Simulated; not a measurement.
Consider the cleavage of the Si–Si bond: `N[SiH]([SiH3])CCl` + `C[O][Al]([OH])[OH]` → `C[O][Al]([OH])[O][SiH3]` + `N[SiH2]CCl`.

Isolated molecules relaxed with PBE0-D4/def2-TZVP; ΔE leaves out vibrations. CCSD(T)/CBS adds triple-zeta CCSD(T) − MP2 to the extrapolated MP2 energy (def2 sets, frozen cores). One conformer a species, not always the lowest.

| level | ΔE (eV) |
| --- | --- |
| HF/def2-TZVPP | -1.53 |
| HF/def2-QZVPP | -1.56 |

(1) What does CCSD(T)/CBS give? (Best estimate.)

Largest T1 diagnostic among the species: 0.012.

Results:

(1) The program gave: -1.16 eV. The listed levels differ from it by -0.37, -0.40 eV.

The D4 term adds +0.05 eV with B3LYP and +0.03 eV with PBE0; it sums over pairs of atoms, weighted by their polarisabilities, and B3LYP, whose exchange is more repulsive, gets the larger term. In def2-TZVPP, CCSD(T) changes the Hartree–Fock value by +0.35 eV (the triples alone add +0.05 eV) and MP2 changes it by +0.30 eV.

B3LYP here is the variant with VWN-RPA as its local correlation; programs differ in this.

CCSD(T)/CBS has its own doubt, a few kJ/mol and more with outer-core shells, so smaller differences from it don't rank the levels.

Wall times of runs on species here: PBE0-D4/def2-TZVP vibrational analysis (3 runs), 93 s to 1.9 min each. They ran on 2 to 4 threads of various AMD EPYC, Arm Neoverse and Intel Xeon processors, plus one NVIDIA H100 GPU for one of the runs. Shared hosts and GPUs; development build.
